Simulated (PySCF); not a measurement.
# Electron correlation in At⁴⁸⁺ (astatine, charge +48)

Starting occupation: [Kr] 4d1, 4d3/2 with m_j = +3/2. Calculation: PySCF 2.14, in an even-tempered Gaussian basis (16 s from 6.8 bohr⁻², ratio 2.8; 14 p from 8.9 bohr⁻², ratio 2.8; 9 d from 8.9 bohr⁻², ratio 2.8; 3 f from 32 bohr⁻², ratio 3); X2C-1e with screened-nucleus spin-orbit coupling, Gaussian nucleus. Frozen: [Ar] 3d10; 9 electrons correlated; the 96 highest virtual spinors left out.

MP2 pair energies summed by pair of shells (mhartree):

| pair | energy | share (%) |
| --- | --- | --- |
| 4p3/2-4p3/2 | -109.77 | 39.6 |
| 4p1/2-4p3/2 | -72.20 | 26.0 |
| 4d3/2-4p3/2 | -24.97 | 9.0 |
| 4p3/2-4s1/2 | -18.23 | 6.6 |
| 4p1/2-4p1/2 | -15.14 | 5.5 |
| 4d3/2-4p1/2 | -12.55 | 4.5 |
| 4p1/2-4s1/2 | -10.57 | 3.8 |
| 4s1/2-4s1/2 | -8.51 | 3.1 |
| 4d3/2-4s1/2 | -5.48 | 2.0 |

Total MP2 correlation energy: -277.41 mhartree.

At this charge the one-electron X2C treatment keeps the bare 1/r₁₂, with no two-electron picture change or Breit term. The effect here is smaller than on the frozen 1s shell.
